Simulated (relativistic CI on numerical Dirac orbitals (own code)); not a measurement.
## The 25-electron sequence from At LXI to Lr LXXIX

Calculated at this level of theory: Dirac-Coulomb-Breit CI, KLI orbitals optimised for each configuration, QED by a radiative potential, unscaled Slater integrals (own radial code, finite nucleus).

Configuration list (outside the closed core [Ne]): 3s²3p⁶3d⁷, 3s²3p⁶3d⁵4s², 3s²3p⁶3d⁶4s, 3s²3p⁵3d⁸, 3s²3p⁴3d⁹, 3s3p⁶3d⁸, 3p⁶3d⁹. Levels of other configurations are missing.

Energies above each ion's lowest level, in eV. Levels are followed by their leading LS label, which can pass from one level to another where the coupling changes.

```csv
Ion,3s²3p⁶3d⁷ ⁴F9/2,3s²3p⁶3d⁷ ²P3/2,3s²3p⁶3d⁷ ²D5/2,3s²3p⁶3d⁷ ⁴F7/2,3s²3p⁶3d⁷ ⁴F9/2',3s²3p⁶3d⁷ ⁴P3/2,3s²3p⁶3d⁷ ⁴P5/2
At LXI,0,15.708,25.046,130.03,137.51,142.36,145.3
Rn LXII,0,16,25.54,137.63,145.15,150.18,153.18
Fr LXIII,0,16.296,26.035,145.56,153.11,158.33,161.39
Ra LXIV,0,16.594,26.533,153.83,161.41,166.83,169.94
Ac LXV,0,16.896,27.033,162.45,170.06,175.67,178.83
Th LXVI,0,17.199,27.534,171.43,179.07,184.88,188.09
Pa LXVII,0,17.506,28.038,180.77,188.44,194.46,197.72
Cm LXXII,0,19.08,30.59,233.41,241.2,248.27,251.77
Bk LXXIII,0,19.403,31.108,245.2,253.01,260.3,263.84
Cf LXXIV,0,19.73,31.628,257.43,265.26,272.77,276.36
Es LXXV,0,20.058,32.151,270.12,277.97,285.71,289.33
Fm LXXVI,0,20.39,32.676,283.28,291.15,299.11,302.78
Md LXXVII,0,20.725,33.204,296.93,304.8,313,316.71
No LXXVIII,0,21.062,33.735,311.06,318.95,327.39,331.14
Lr LXXIX,0,21.403,34.268,325.71,333.6,342.28,346.07
```

The lowest level keeps the configuration 3s²3p⁶3d⁷ and J = 9/2 throughout.

Between Z = 100 and 103 the energy of 3s²3p⁶3d⁷ ²P3/2 follows a local power law Z^1.6. For orientation: electrostatic splittings inside a shell grow about linearly with the screened charge, excitations that change n as its square, and fine structure as its fourth power; written in Z itself the exponents are larger, since the screened charge grows faster in proportion.

Run times: 15 timed runs behind this needed 0.16 to 0.22 s of wall time each (median 0.16 s), on one thread (processor not recorded).
